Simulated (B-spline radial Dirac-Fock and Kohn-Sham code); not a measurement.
Photoelectron lines of Hs⁵⁺ at 11600 eV

System: Hs⁵⁺, configuration [Rn] 5f14 6d3 (predicted ground configuration).

Level of theory: independent-particle photoionisation in a Dirac-Hartree-Slater potential with a Latter tail, all multipoles, thresholds from Dirac-Fock ΔSCF; a radial finite-basis atomic code. The asymmetry parameter β is from the dipole term alone. Kinetic energies are from the vacuum level. Open shells are spread statistically over j, without multiplet splitting.

The last column is dσ/dΩ = σ/(4π) · [1 + β P₂(cos θ)] at θ = 90° from the polarisation vector of linearly polarised light.

```tsv
subshell	electrons	binding (eV)	kinetic (eV)	σ (kb)	β	dσ/dΩ (kb/sr)
3s	2	9362.7	2237.3	4.36	1.38	0.107
3p1/2	2	8871.3	2728.7	6.62	1.35	0.170
3p3/2	4	6766.7	4833.3	16.2	1.46	0.349
3d3/2	4	6020.7	5579.3	15.7	1.25	0.469
3d5/2	6	5648.1	5951.9	19.3	1.27	0.564
4s	2	2699.5	8900.5	1.56	1.52	0.0302
4p1/2	2	2465.1	9134.9	2.17	1.67	0.0283
4p3/2	4	1870.2	9729.8	4.50	1.68	0.0571
4d3/2	4	1508.1	10091.9	3.55	1.44	0.0791
4d5/2	6	1408.2	10191.8	4.38	1.31	0.120
4f5/2	6	931.1	10668.9	0.928	0.93	0.0394
4f7/2	8	903.0	10697.0	1.09	0.88	0.0486
5s	2	729.0	10871.0	0.488	1.55	0.00882
5p1/2	2	626.0	10974.0	0.634	1.71	0.00738
5p3/2	4	463.9	11136.1	1.23	1.72	0.0137
5d3/2	4	312.6	11287.4	0.840	1.47	0.0177
5d5/2	6	288.8	11311.2	1.02	1.31	0.0281
5f5/2	6	111.2	11488.8	0.170	0.92	0.00729
5f7/2	8	106.8	11493.2	0.196	0.86	0.00887
6s	2	174.9	11425.1	0.116	1.55	0.00206
6p1/2	2	137.6	11462.4	0.134	1.72	0.00152
6p3/2	4	104.4	11495.6	0.234	1.73	0.00252
6d3/2	1.2	63.18	11536.8	0.0332	1.48	0.000692
6d5/2	1.8	60.72	11539.3	0.0394	1.31	0.00109
```

Branching ratios of the spin-orbit partners (statistical value in brackets): 3p 2.45 (2.00), 3d 1.23 (1.50), 4p 2.07 (2.00), 4d 1.23 (1.50), 4f 1.17 (1.33), 5p 1.95 (2.00), 5d 1.21 (1.50), 5f 1.15 (1.33), 6p 1.75 (2.00), 6d 1.19 (1.50).

Run: 7.2 s of CPU time on 1 thread of Intel(R) Xeon(R) 6975P-C (shared host), peak memory 0.48 GiB.

Values without a named source are computed, but for edge energies of neutral atoms, which are taken from tables.
